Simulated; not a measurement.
Reaction (redistribution): `C#[C][Al]([F])[F]` + `CO[SiH](F)[Se]C` → `C[Se][Al]([F])[F]` + `C#C[SiH](F)OC`

Calculated with an electronic-structure code (gas phase, PBE0-D4/def2-TZVP geometries, no zero-point term in ΔE). CBS: MP2 limit from def2 TZ/QZ plus the TZ coupled-cluster correction, frozen cores. Functionals use def2-TZVPP. B3LYP here is the variant with VWN-RPA as its local correlation; programs differ in this. For Se outer-core shells are correlated without core-valence functions, which leaves a few kJ/mol of doubt a bond. Scalar relativity is left out up to krypton. Each species was taken in one conformer, which may not be the lowest.

| level | ΔE (kJ/mol) | difference from CCSD(T)/CBS |
| --- | --- | --- |
| PBE-D4 | -32.5 | 0.3 |
| r2SCAN-D4 | -33.5 | -0.7 |
| ωB97X-V | -33.0 | -0.2 |
| ωB97M-V | -32.6 | 0.2 |
| r2SCAN | -33.9 | -1.1 |
| PBE0 | -34.7 | -1.9 |
| B3LYP | -35.9 | -3.1 |
| HF/def2-TZVPP | -39.2 | -6.4 |
| MP2/def2-TZVPP | -33.0 | -0.2 |
| SCS-MP2/def2-TZVPP | -34.2 | -1.4 |
| CCSD/def2-TZVPP | -34.1 | -1.3 |
| CCSD(T)/def2-TZVPP | -33.3 | -0.5 |
| HF/def2-QZVPP | -39.2 | -6.4 |
| MP2/def2-QZVPP | -32.7 | 0.1 |
| HF/CBS(def2) | -39.2 | -6.4 |
| MP2/CBS(def2) | -32.4 | 0.4 |
| CCSD(T)/CBS | -32.8 | 0 |

Largest T1 diagnostic among the species: 0.014.

In def2-TZVPP, CCSD(T) changes the Hartree–Fock value by +5.8 kJ/mol (the triples alone add +0.8 kJ/mol) and MP2 changes it by +6.2 kJ/mol.

CCSD(T)/CBS has its own doubt, a few kJ/mol and more with outer-core shells, so smaller differences from it don't rank the levels.

Wall-clock times of runs on species here (6 to 13 atoms): PBE-D4/def2-TZVPP single point (4 runs), 2.2 to 2.8 s each on 2 to 4 threads, plus one NVIDIA H100 GPU for one of the runs; PBE0-D4/def2-TZVP vibrational analysis (3 runs), 80 s to 3.2 min each on 2 to 4 threads. They ran on AMD EPYC 7R13 or Arm Neoverse V1 (where recorded). Some hosts and some GPUs were shared with other jobs. The program was a development build.
